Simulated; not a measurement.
Hs XIII, 96 electrons, occupied as [Xe] 4f14 5d10 5f14 6s1 6p3 (not the ground configuration). All-electron calculation, non-relativistic Kohn-Sham, PBE, spin-polarised, spherical densities, point nucleus; open shells are filled with parallel spins first (spin-orbit coupling, left out, can overturn this in heavy ions); relativity is left out, which matters for an element this heavy. Program: a radial shooting solver on a logarithmic mesh with Libxc functionals.

Radial electron density D(r) = 4 pi r^2 rho(r):

```
   r/bohr * D(r) (the largest magnitude, 209, reaches the edge; | marks zero)
 0.001952 |       *
 0.002582 |           *
 0.003444 |                *
 0.004593 |                       *
 0.006127 |                             *
 0.008106 |                                  *
  0.01081 |                                    *
  0.01442 |                                   *
  0.01923 |                                  *
  0.02545 |                                       *
  0.03394 |                                                 *
  0.04527 |                                                     *
  0.06038 |                                                *
  0.07989 |                                                *
   0.1066 |                                                      *
   0.1421 |                                             *
   0.1895 |                                       *
   0.2508 |                                          *
   0.3345 |                         *
   0.4461 |               *
    0.595 |                 *
   0.7873 |          *
     1.05 |   *
    1.401 | *
    1.868 *
    2.472 *
    3.297 *
```

D(r) has 5 maxima, at r = 0.0106, 0.0431, 0.107, 0.237, 0.563 bohr, and minima at 0.0175, 0.0692, 0.181, 0.439 bohr, inside which lie 1.88, 11.36, 31.83, 62.02 electrons.

Time and hardware: the run behind this needed 0.19 s on one thread (processor not recorded).
